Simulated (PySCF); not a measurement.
Level of theory: shielding tensors at PBE0/pcSseg-1 (GIAO), geometry: PBE0-D3(BJ)/def2-SVP, in PySCF (fast rotation and ring inversion assumed for equivalent nuclei, no relativistic terms, one computed conformer, in vacuum).

Scale: ¹H (σ = 31.27 ppm) and ¹³C (σ = 184.41 ppm) vs TMS (reference shieldings calculated alike). Carbons bonded to boron are broad in practice. Shifts are as computed. Against solution values, carbons near 30 ppm lie about +2 ppm off and those near 130 ppm about +5 ppm. Of 1211 compounds with measured shifts, 218 miss one by over three times the rms of a fit or turn the order of signals round; such compounds aren't used in these exercises.

Q: Order these molecules by the shift of their most deshielded carbon, lowest δ first.
A. CC(=O)[C@@H]1CCOBO1
B. C=CC1C=C1
C. C[Si](C)(C)O[SiH3]
D. Cl[SiH]1OCCCO1

A: C (1.1 ppm, methyl carbon bonded to Si), D (65.3 ppm, sp3 CH2 bonded to O), B (156.6 ppm, alkene CH), A (216.1 ppm, ketone carbonyl carbon).

Q: Order these molecules by the shift of their most shielded carbon-bound hydrogen, lowest δ first.
A. Cl[SiH]1OCCCO1
B. CC(=O)[C@@H]1CCOBO1
C. C=CC1C=C1
D. C[Si](C)(C)O[SiH3]

A: D (0.13 ppm, hydrogen on a methyl carbon bonded to Si), A (1.13 ppm, hydrogen on an sp3 CH2 in a ring), B (1.69 ppm, hydrogen on an sp3 CH2 in a ring), C (2.14 ppm, hydrogen on a three-membered-ring carbon).

Q: How many ¹³C and ¹H signals does each give (equivalence by symmetry and fast rotation, but not about amide C–N or C=N bonds)? `C=CC1C=C1`, `C[Si](C)(C)O[SiH3]`, `Cl[SiH]1OCCCO1`, `CC(=O)[C@@H]1CCOBO1`

A: C=CC1C=C1: 4 C, 5 H; C[Si](C)(C)O[SiH3]: 1 C, 2 H; Cl[SiH]1OCCCO1: 2 C, 5 H; CC(=O)[C@@H]1CCOBO1: 5 C, 7 H.

Timing: 4 timed runs behind this (PBE0/pcSseg-1 NMR shielding; inputs of 11 to 18 atoms) took 8.1 to 61 s of wall time each, on one thread of Arm Neoverse N1 (where recorded). Some hosts were shared with other jobs, which can slow a run.
